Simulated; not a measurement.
Reactions of CH9NOSi2 (`OC([SiH3])N[SiH3]`).

Isolated molecules relaxed with PBE0-D4/def2-TZVP; ΔE leaves out vibrations. CCSD(T)/CBS adds triple-zeta CCSD(T) − MP2 to the extrapolated MP2 energy (def2 sets, frozen cores). This one scheme is used for every species. Functionals use def2-TZVPP. B3LYP here is the variant with VWN-RPA as its local correlation; programs differ in this. def2 core potentials past Kr. For In, Se, Sn outer-core shells are correlated without core-valence functions, which leaves a few kJ/mol of doubt a bond. Scalar relativity is left out up to krypton. Each species was taken in one conformer, which may not be the lowest.

```json
{"reaction": "`OC([SiH3])N[SiH3]` → `C[SiH2][SiH](N)O`", "ωB97M-V (eV)": "-2.65", "B3LYP-D4 (eV)": "-2.64"}
{"reaction": "`OC([SiH3])N[SiH3]` + H₂O → `OC(O)N[SiH3]` + SiH₄", "ωB97M-V (eV)": "0.05", "B3LYP-D4 (eV)": "0.09"}
{"reaction": "`OC([SiH3])N[SiH3]` + `[OH][In]([OH])[SH]` → `[OH][In]([SH])[O][SiH3]` + `OCN[SiH3]`", "ωB97M-V (eV)": "-1.29", "B3LYP-D4 (eV)": "-1.29"}
{"reaction": "`OC([SiH3])N[SiH3]` → `OCN[SiH3]` + `[SiH2]`", "ωB97M-V (eV)": "2.17", "B3LYP-D4 (eV)": "2.18"}
{"reaction": "`OC([SiH3])N[SiH3]` + `OC([SiH3])S` → `[SiH3]OC([SiH3])S` + `OCN[SiH3]`", "ωB97M-V (eV)": "-1.27", "B3LYP-D4 (eV)": "-1.30"}
{"reaction": "`OC([SiH3])N[SiH3]` + H₂ → `OCN[SiH3]` + SiH₄", "ωB97M-V (eV)": "-0.45", "B3LYP-D4 (eV)": "-0.45"}
{"reaction": "`OC([SiH3])N[SiH3]` + `N[SiH](O)[SnH3]` → `N[SiH]([SiH3])[SnH3]` + `OC(O)N[SiH3]`", "ωB97M-V (eV)": "1.16", "B3LYP-D4 (eV)": "1.14"}
{"reaction": "`OC([SiH3])N[SiH3]` + `CC([SeH])=C=N` → `N=C=C([SiH3])[SeH]` + `CC(O)N[SiH3]`", "ωB97M-V (eV)": "-0.61", "B3LYP-D4 (eV)": "-0.58"}
{"reaction": "`OC([SiH3])N[SiH3]` + `OC[SiH2]O` → `OC[SiH2]O[SiH3]` + `OCN[SiH3]`", "ωB97M-V (eV)": "-1.35", "B3LYP-D4 (eV)": "-1.38"}
{"reaction": "`OC([SiH3])N[SiH3]` + `[AlH2][SeH]` → `[AlH2][Se][SiH3]` + `OCN[SiH3]`", "ωB97M-V (eV)": "-0.88", "B3LYP-D4 (eV)": "-0.86"}
```

Q: Give the CCSD(T)/CBS values in the same order. (Estimate.)

A: The calculation gave: -2.73, 0.14, -1.34, 2.20, -1.29, -0.45, 1.15, -0.63, -1.38, -0.92 eV.

Largest T1 diagnostic: 0.016, for `[OH][In]([OH])[SH]`.

Wall-clock times of runs on species here (2 to 14 atoms): PBE0-D4/def2-TZVPP single point (21 runs), 0.05 to 4.7 s each; B3LYP-D4/def2-TZVPP single point (21 runs), 0.1 to 8 s each; B97M-V/def2-TZVPP single point (13 runs), 0.15 to 14 s each; PBE0-D4/def2-TZVP relaxation (21 runs), 0.15 s to 2.4 min each; PBE0-D4/def2-TZVP vibrational analysis (13 runs), 0.15 s to 3.4 min each; CCSD(T)/def2-TZVPP single point (21 runs), 0.1 s to 16 min each. They ran on 2 to 4 threads of various AMD EPYC, Arm Neoverse and Intel Xeon processors (where recorded). Some hosts were shared, so the times are rough. The program was a development build.
